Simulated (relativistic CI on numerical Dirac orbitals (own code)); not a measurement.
**Line list: Electric-dipole lines, Rf⁴⁸⁺**

Computed by Dirac-Coulomb-Breit CI, orbitals from a KLI potential per configuration, model QED (radiative potential, 1s self-energy scaled to tabulated hydrogen-like ionisation energies), unscaled Slater integrals (own radial code, finite nucleus).

CI space (outside the closed core [Ar] 3d10): 4s2 4p6 4d10 4f10, 4s2 4p6 4d9 4f11, 4s2 4p6 4d10 4f9 5s, 4s2 4p6 4d8 4f12, 4s2 4p5 4d10 4f11, 4s2 4p6 4d10 4f8 5s2, 4s2 4p4 4d10 4f12, 4s 4p6 4d10 4f11, 4s2 4p5 4d9 4f12, 4p6 4d10 4f12, 4s 4p6 4d9 4f12. Levels of other configurations are missing.

| λ vac (Å) | Lower | Upper | A (s⁻¹) | gf | Branching (%) |
| --- | --- | --- | --- | --- | --- |
| 27.536 | 4s2 4p6 4d10 4f10 5I_8 [1] | 4s2 4p6 4d10 4f9 5s 3L°_8 [182] | 4.14e+09 | 8.00e-03 | 97.5 |
| 27.608 | 4s2 4p6 4d10 4f10 5I_8 [1] | 4s2 4p6 4d9 4f11 5I°_8 [180] | 3.64e+12 | 7.07e+00 | 99.3 |
| 27.909 | 4s2 4p6 4d10 4f10 3G_5 [2] | 4s2 4p6 4d9 4f11 3H°_6 [187] | 1.77e+10 | 2.68e-02 | 32.0 |
| 27.912 | 4s2 4p6 4d10 4f10 3D_2 [3] | 4s2 4p6 4d9 4f11 1D°_2 [191] | 2.56e+11 | 1.49e-01 | 55.6 |
| 28.020 | 4s2 4p6 4d10 4f10 3D_2 [3] | 4s2 4p6 4d9 4f11 3F°_3 [183] | 2.21e+12 | 1.82e+00 | 89.1 |
| 28.041 | 4s2 4p6 4d10 4f10 5I_8 [1] | 4s2 4p6 4d9 4f11 3I°_7 [158] | 1.57e+10 | 2.77e-02 | 2.4 |
| 28.227 | 4s2 4p6 4d10 4f10 3H_6 [4] | 4s2 4p6 4d9 4f11 3H°_6 [187] | 7.75e+09 | 1.20e-02 | 14.0 |
| 28.275 | 4s2 4p6 4d10 4f10 3G_5 [2] | 4s2 4p6 4d9 4f11 3G°_5 [173] | 3.27e+11 | 4.31e-01 | 27.6 |
| 28.389 | 4s2 4p6 4d10 4f10 3F_4 [5] | 4s2 4p6 4d9 4f11 3F°_3 [183] | 4.37e+10 | 3.70e-02 | 1.8 |
| 28.400 | 4s2 4p6 4d10 4f10 5I_8 [1] | 4s2 4p6 4d9 4f11 3K°_8 [141] | 3.75e+09 | 7.71e-03 | 13.4 |
| 28.450 | 4s2 4p6 4d10 4f10 3F_4 [6] | 4s2 4p6 4d9 4f11 3F°_3 [183] | 1.97e+11 | 1.68e-01 | 7.9 |
| 28.451 | 4s2 4p6 4d10 4f10 3F_4 [5] | 4s2 4p6 4d9 4f11 3F°_4 [181] | 1.69e+11 | 1.85e-01 | 42.2 |
| 28.513 | 4s2 4p6 4d10 4f10 3F_4 [6] | 4s2 4p6 4d9 4f11 3F°_4 [181] | 2.02e+11 | 2.22e-01 | 50.5 |
| 28.633 | 4s2 4p6 4d10 4f10 5I_8 [1] | 4s2 4p6 4d9 4f11 3I°_7 [127] | 2.13e+10 | 3.93e-02 | 10.6 |
| 28.668 | 4s2 4p6 4d10 4f10 3G_5 [2] | 4s2 4p6 4d9 4f11 3H°_6 [149] | 7.85e+11 | 1.26e+00 | 90.2 |
| 28.684 | 4s2 4p6 4d10 4f10 3G_5 [2] | 4s2 4p6 4d10 4f9 5s 3H°_6 [148] | 6.53e+10 | 1.05e-01 | 90.2 |
| 28.716 | 4s2 4p6 4d10 4f10 1D_2 [7] | 4s2 4p6 4d9 4f11 1D°_2 [191] | 1.79e+11 | 1.11e-01 | 39.0 |
| 28.720 | 4s2 4p6 4d10 4f10 3F_4 [5] | 4s2 4p6 4d9 4f11 3G°_5 [173] | 1.67e+11 | 2.27e-01 | 14.1 |
| 28.783 | 4s2 4p6 4d10 4f10 3F_4 [6] | 4s2 4p6 4d9 4f11 3G°_5 [173] | 6.54e+11 | 8.94e-01 | 55.3 |
| 28.792 | 4s2 4p6 4d10 4f10 3H_6 [4] | 4s2 4p6 4d9 4f11 3G°_5 [163] | 1.20e+10 | 1.64e-02 | 1.9 |
| 28.806 | 4s2 4p6 4d10 4f10 5I_8 [1] | 4s2 4p6 4d9 4f11 5K°_9 [123] | 4.48e+11 | 1.06e+00 | 91.6 |
| 28.837 | 4s2 4p6 4d10 4f10 3H_6 [4] | 4s2 4p6 4d9 4f11 3I°_7 [158] | 5.99e+11 | 1.12e+00 | 92.6 |
| 28.913 | 4s2 4p6 4d10 4f10 3F_4 [5] | 4s2 4p6 4d9 4f11 3G°_5 [163] | 4.83e+11 | 6.66e-01 | 76.5 |
| 28.977 | 4s2 4p6 4d10 4f10 3F_4 [6] | 4s2 4p6 4d9 4f11 3G°_5 [163] | 1.09e+11 | 1.52e-01 | 17.3 |
| 29.004 | 4s2 4p6 4d10 4f10 3H_6 [4] | 4s2 4p6 4d9 4f11 3H°_6 [149] | 5.30e+10 | 8.70e-02 | 6.1 |
| 29.066 | 4s2 4p6 4d10 4f10 3G_5 [2] | 4s2 4p6 4d9 4f11 3H°_6 [130] | 2.99e+11 | 4.92e-01 | 85.1 |
| 29.088 | 4s2 4p6 4d10 4f10 3D_2 [3] | 4s2 4p6 4d9 4f11 3P°_2 [133] | 5.57e+10 | 3.53e-02 | 56.6 |
| 29.113 | 4s2 4p6 4d10 4f10 5I_8 [9] | 4s2 4p6 4d9 4f11 5L°_9 [195] | 6.08e+10 | 1.47e-01 | 44.6 |
| 29.164 | 4s2 4p6 4d10 4f10 5I_7 [8] | 4s2 4p6 4d9 4f11 5I°_8 [180] | 7.88e+09 | 1.71e-02 | 0.2 |
| 29.411 | 4s2 4p6 4d10 4f10 3H_6 [4] | 4s2 4p6 4d9 4f11 3H°_6 [130] | 1.19e+10 | 2.01e-02 | 3.4 |
| 29.423 | 4s2 4p6 4d10 4f10 1D_2 [7] | 4s2 4p6 4d9 4f11 3D°_3 [157] | 1.13e+11 | 1.03e-01 | 74.7 |
| 29.444 | 4s2 4p6 4d10 4f10 3L_9 [16] | 4s2 4p6 4d9 4f11 5L°_9 [195] | 1.95e+10 | 4.82e-02 | 14.3 |
| 29.464 | 4s2 4p6 4d10 4f10 3H_6 [4] | 4s2 4p6 4d9 4f11 3I°_7 [127] | 1.38e+11 | 2.70e-01 | 68.8 |
| 29.511 | 4s2 4p6 4d10 4f10 3F_4 [6] | 4s2 4p6 4d9 4f11 3F°_4 [135] | 5.49e+10 | 6.46e-02 | 55.5 |
| 29.973 | 4s2 4p6 4d10 4f10 3I_7 [19] | 4s2 4p6 4d9 4f11 5I°_8 [180] | 9.55e+09 | 2.19e-02 | 0.3 |
| 30.318 | 4s2 4p6 4d10 4f10 5F_5 [10] | 4s2 4p6 4d9 4f11 3H°_6 [149] | 9.36e+09 | 1.68e-02 | 1.1 |
| 30.764 | 4s2 4p6 4d10 4f10 5F_5 [10] | 4s2 4p6 4d9 4f11 3H°_6 [130] | 7.78e+09 | 1.43e-02 | 2.2 |
| 30.814 | 4s2 4p6 4d10 4f10 5I_8 [9] | 4s2 4p6 4d9 4f11 5K°_9 [123] | 2.92e+10 | 7.89e-02 | 6.0 |
| 30.900 | 4s2 4p6 4d10 4f10 5G_6 [13] | 4s2 4p6 4d9 4f11 3I°_7 [127] | 1.82e+10 | 3.91e-02 | 9.1 |
| 30.916 | 4s2 4p6 4d10 4f10 3H_6 [27] | 4s2 4p6 4d9 4f11 3I°_7 [158] | 1.27e+10 | 2.74e-02 | 2.0 |
| 31.221 | 4s2 4p6 4d10 4f10 3K_8 [42] | 4s2 4p6 4d9 4f11 5L°_9 [195] | 2.29e+10 | 6.35e-02 | 16.8 |
| 31.409 | 4s2 4p6 4d10 4f10 3L_9 [16] | 4s2 4p6 4d9 4f11 5L°_10 [120] | 1.26e+10 | 3.90e-02 | 48.6 |
| 31.449 | 4s2 4p6 4d10 4f10 3G_5 [24] | 4s2 4p6 4d9 4f11 3H°_6 [130] | 1.33e+10 | 2.57e-02 | 3.8 |
| 31.494 | 4s2 4p6 4d10 4f10 3M_9 [49] | 4s2 4p6 4d9 4f11 5L°_9 [195] | 2.24e+10 | 6.34e-02 | 16.4 |
| 31.702 | 4s2 4p6 4d10 4f10 3M_10 [20] | 4s2 4p6 4d9 4f11 5L°_10 [120] | 1.29e+10 | 4.09e-02 | 50.1 |

Terms are leading LS components. Brackets give the number of a level in order of energy, since labels repeat. The list gives strong lines, with weight on those to low levels, without lines whose two gauges differ by over a factor of 2.5, among the lowest 200 of 2989 levels, so that lines to higher ones, which can be the strongest, are missing. Levels whose partners in the same complex of configurations lie outside the list can be far off, and so can their lines. Rates are taken at the computed energies, electric ones in the length gauge.

At this charge energies of transitions that change n are usually good to better than 1 %, and those within a shell (Δn = 0) to a few per cent.

LS names give the leading component of a level, which can be under half, so a name can repeat, a term be missing and a line seem to break the LS rules.

Time and hardware: the run behind this took 1.6 s on one thread (processor not recorded).
